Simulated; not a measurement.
Results of a calculation; reference values are marked as such.
The lawrencium anion Lr- inside a hard spherical wall (all orbitals vanish at R), configuration held at [Rn] 5f14 7s2 7p2 and not refilled when levels cross. Code: a radial shooting solver on a logarithmic mesh with Libxc functionals. Model: scalar-relativistic Kohn-Sham, PBE, spin-unpolarised, spherical densities, point nucleus. Eigenvalues in eV, with the zero of energy where the potential of the charges vanishes at infinity; a dash marks a level that is unbound or too diffuse for the functional's potential to be trusted. A positive occupied level is held by the wall or, in an anion where self-interaction has pushed it up, behind a barrier. The pressure on the wall is -dE/dV.

R (bohr),E (hartree),kinetic (hartree),e(6p),e(5f),e(7s),"e(6d, empty)",e(7p),"e(6f, empty)",pressure (GPa)
20,-37549.2250,47051.543,-28.783,-10.759,-3.078,0.542,1.067,2.689,0.00230
15,-37549.2204,47051.553,-28.357,-10.333,-2.688,0.936,1.383,4.010,0.0193
12,-37549.2099,47051.579,-27.777,-9.751,-2.191,1.454,1.850,5.566,0.0988
10,-37549.1896,47051.639,-27.057,-9.028,-1.621,2.083,2.499,7.348,0.378
8,-37549.1275,47051.854,-25.631,-7.585,-0.551,3.315,3.953,10.512,2.02
7,-37549.0464,47052.152,-24.320,-6.249,0.462,4.465,5.466,13.213,5.50
5,-37548.4353,47054.293,-18.947,-0.649,5.810,9.729,13.957,24.707,63.3
3.5,-37545.6976,47063.616,-8.339,11.167,23.894,23.022,42.013,51.215,800
3,-37542.5190,47074.600,0.002,20.523,42.612,34.645,68.817,72.106,2430
2.5,-37534.8378,47100.894,16.743,37.997,83.941,58.316,123.63,110.94,9020

Timing: 10 timed runs behind this needed 0.25 to 0.29 s of wall time each (median 0.28 s), on one thread (processor not recorded).
